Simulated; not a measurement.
Polarisability of the astatine ion At5+, [Hg], at imaginary frequency. Calculated with a radial shooting solver on a logarithmic mesh with Libxc functionals: non-relativistic Kohn-Sham, PBE, spin-polarised, spherical densities, point nucleus; relativity is left out, which matters for an element this heavy. Response by self-consistent Sternheimer equations with the Hartree and adiabatic LDA kernel.

w (hartree),alpha1(iw) (bohr^3),alpha2(iw) (bohr^5)
0.00266,8.543,20.03
0.0143,8.537,20.03
0.0360,8.506,20.01
0.0697,8.406,19.94
0.118,8.165,19.78
0.186,7.678,19.43
0.280,6.854,18.71
0.413,5.706,17.39
0.605,4.421,15.18
0.892,3.252,11.99
1.35,2.315,8.278
2.12,1.547,4.923
3.59,0.8752,2.481
6.94,0.3592,0.9396
17.5,0.09159,0.1901

Static values: alpha1 = 8.543 bohr^3 (1.266 angstrom^3; uncoupled 16.61), alpha2 = 20.03 bohr^5, alpha3 = 98.78 bohr^7. C6 = 39.78, C8 = 579.1, triple-dipole C9 = 221.9 atomic units. One-pole (London) frequency 4 C6 / (3 alpha1^2) = 0.727 hartree, against 2.273 for minus the highest occupied eigenvalue.

Time and hardware: the calculation behind this needed 2 s of wall time on one thread (processor not recorded).
